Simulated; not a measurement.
A geometry optimisation was started from the structure below. [InOCl2]−, start shape: trigonal planar.

```xyz
4

In     0.1365     0.0000     0.0000
O      1.9359     0.0000     0.0000
Cl    -1.0362     2.0312     0.0000
Cl    -1.0362    -2.0312     0.0000
```
Charge -1, spin multiplicity 1.

Problem. Where does a relaxation with PBE0-D3(BJ)/def2-TZVPD with def2 ECPs, restricted take it?

Solution. After 6 energy evaluations the energy has fallen by 0.341 eV and the intended bonds are there, in a shape that is planar with angles of 99°, 130° and 130°. The end point (C2v): minimum.

Final geometry:
Bonds (Å): In1–O2 1.877, In1–Cl3 2.411, In1–Cl4 2.411; angles (°): O2–In1–Cl3 130.3, O2–In1–Cl4 130.3, Cl3–In1–Cl4 99.4.

Bonds are judged by distance (1.2 times the sum of covalent radii, 1.32 for bridging hydrogen, 1.5 where pieces are held stiffly; atoms across a flat four-ring of two O, N, S or halogen bridges, and doubly bridged s-block atoms, are not joined).
